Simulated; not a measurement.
Reactions of CBF2N, SMILES `N#CB(F)F`.

Calculated with an electronic-structure code (gas phase, PBE0-D4/def2-TZVP geometries, no zero-point term in ΔE). CBS: MP2 limit from def2 TZ/QZ plus the TZ coupled-cluster correction, frozen cores. This one scheme is used for every species, atoms too. Functionals use def2-TZVPP. No spin–orbit coupling; open shells (•) take unrestricted orbitals. Spin–orbit coupling would lower the free atoms: a little for B, C, F. Bonds to Se are less sure, by a few kJ/mol each and by 10 to 20 or more in all where they break to atoms, as the def2 sets lack core-valence functions. Scalar relativity is left out up to krypton. One conformer a species, not always the lowest.

```json
{"reaction": "`N#CB(F)F` + CH₃OH → `COB(F)F` + `C#N`", "ωB97M-V (kJ/mol)": "-106", "r2SCAN-D4 (kJ/mol)": "-105", "HF/CBS(def2) (kJ/mol)": "-115"}
{"reaction": "`N#CB(F)F` + `C=N` → `C=NB(F)F` + `C#N`", "ωB97M-V (kJ/mol)": "-37", "r2SCAN-D4 (kJ/mol)": "-39", "HF/CBS(def2) (kJ/mol)": "-39"}
{"reaction": "`N#CB(F)F` + `OBO` → `N#COBO` + `FBF`", "ωB97M-V (kJ/mol)": "122", "r2SCAN-D4 (kJ/mol)": "116", "HF/CBS(def2) (kJ/mol)": "114"}
{"reaction": "`N#CB(F)F` + H₂ → `N#CBF` + H–F", "ωB97M-V (kJ/mol)": "130", "r2SCAN-D4 (kJ/mol)": "137", "HF/CBS(def2) (kJ/mol)": "124"}
{"reaction": "`N#CB(F)F` + CH₃OH → `COC#N` + `FBF`", "ωB97M-V (kJ/mol)": "92", "r2SCAN-D4 (kJ/mol)": "85", "HF/CBS(def2) (kJ/mol)": "87"}
{"reaction": "`N#CB(F)F` → B• + C• + 2 F• + N•", "ωB97M-V (kJ/mol)": "2584", "r2SCAN-D4 (kJ/mol)": "2578", "HF/CBS(def2) (kJ/mol)": "1818"}
{"reaction": "`N#CB(F)F` + acetic acid → `CC(=O)OB(F)F` + `C#N`", "ωB97M-V (kJ/mol)": "-59", "r2SCAN-D4 (kJ/mol)": "-57", "HF/CBS(def2) (kJ/mol)": "-71"}
{"reaction": "`N#CB(F)F` + H₂ → `FBF` + `C#N`", "ωB97M-V (kJ/mol)": "6", "r2SCAN-D4 (kJ/mol)": "13", "HF/CBS(def2) (kJ/mol)": "-11"}
{"reaction": "`N#CB(F)F` + H₂Se → `FB(F)[SeH]` + `C#N`", "ωB97M-V (kJ/mol)": "-23", "r2SCAN-D4 (kJ/mol)": "-26", "HF/CBS(def2) (kJ/mol)": "-15"}
{"reaction": "`N#CB(F)F` + HCl → `N#CB(F)Cl` + H–F", "ωB97M-V (kJ/mol)": "64", "r2SCAN-D4 (kJ/mol)": "62", "HF/CBS(def2) (kJ/mol)": "83"}
```

Task: Give the CCSD(T)/CBS values in the same order. (An estimate is asked.)

Result: Computed: -106, -35, 127, 123, 98, 2560, -61, 4, -27, 60 kJ/mol.

Largest T1 diagnostic: 0.015, for `N#CBF`.

Wall times of runs on species here (2 to 10 atoms): PBE0-D4/def2-TZVPP single point (19 runs), 0.05 to 4.9 s each on 2 to 4 threads; r2SCAN-D4/def2-TZVPP single point (19 runs), 0.2 to 5 s each on 2 to 4 threads; B97M-V/def2-TZVPP single point (18 runs), 0.15 to 10 s each on 2 to 4 threads; PBE0-D4/def2-TZVP relaxation (19 runs), 0.15 to 45 s each on 2 to 4 threads; CCSD(T)/def2-TZVPP single point (19 runs), 0.1 s to 1.9 min each on 2 to 4 threads, plus one NVIDIA H100 GPU for one of the runs; PBE0-D4/def2-TZVP vibrational analysis (18 runs), 0.15 s to 1.9 min each on 2 to 4 threads. They ran on various AMD EPYC, Arm Neoverse and Intel Xeon processors (where recorded). Some hosts and some GPUs were shared with other jobs. The program was a development build.
